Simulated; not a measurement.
Reactions of BFH$_{5}$NOSi, SMILES `NBO[SiH2]F`.

Isolated molecules relaxed with PBE0-D4/def2-TZVP; ΔE leaves out vibrations. CCSD(T)/CBS is the MP2 limit (def2-TZVPP, def2-QZVPP) plus CCSD(T) − MP2 in def2-TZVPP, frozen cores. This one scheme is used for every species, atoms too. Open shells (•) are unrestricted, without spin–orbit coupling. Spin–orbit coupling would lower the free atoms: a little for B, F, O, Si. For Se outer-core shells are correlated without core-valence functions, so the limit isn't a true one: a few kJ/mol of doubt a bond, and 10 to 20 or more in all where bonds break to atoms. Scalar relativity is left out up to krypton. Each species was taken in one conformer, which may not be the lowest.

Problem. Order these by ΔE at CCSD(T)/CBS, lowest first. (Estimate.)
A. `NBO[SiH2]F` + H₂Se → `F[SiH2][SeH]` + `NBO`
B. `NBO[SiH2]F` + `NC(F)OCF` → `NC(F)O[SiH2]F` + `NBOCF`
C. `NBO[SiH2]F` + `BCBC` → `BCBN` + `CBO[SiH2]F`
D. `NBO[SiH2]F` → B• + F• + 5 H• + N• + O• + Si•
E. `NBO[SiH2]F` + `[CH3][AlH][CH3]` → `[CH3][AlH][CH2][SiH2]F` + `NBO`
F. `NBO[SiH2]F` + `C#[C][ZnH]` → `C#CBN` + `F[SiH2][O][ZnH]`
G. `NBO[SiH2]F` + `Cl[SiH2]Cl` → `F[SiH2][SiH](Cl)Cl` + `NBO`
H. `NBO[SiH2]F` → `NB(O)[SiH2]F`

Solution. C (-15.1 kJ/mol), B (+16.3 kJ/mol), F (+30.8 kJ/mol), A (+47.9 kJ/mol), E (+90.5 kJ/mol), G (+128.0 kJ/mol), H (+141.0 kJ/mol), D (+3947.1 kJ/mol).

Largest T1 diagnostic: 0.016, for `C#[C][ZnH]`.

Wall times of runs on species here (3 to 13 atoms): PBE0-D4/def2-TZVPP single point (18 runs), 0.56 to 4.2 s each; MP2/def2-QZVPP single point (14 runs), 7.5 to 34 s each; PBE0-D4/def2-TZVP relaxation (18 runs), 3.7 to 87 s each; CCSD(T)/def2-TZVPP single point (16 runs), 1.4 s to 8.6 min each. They ran on 2 to 4 threads of various AMD EPYC, Arm Neoverse and Intel Xeon processors (where recorded). Some hosts were shared, so the times are rough. The program was a development build.
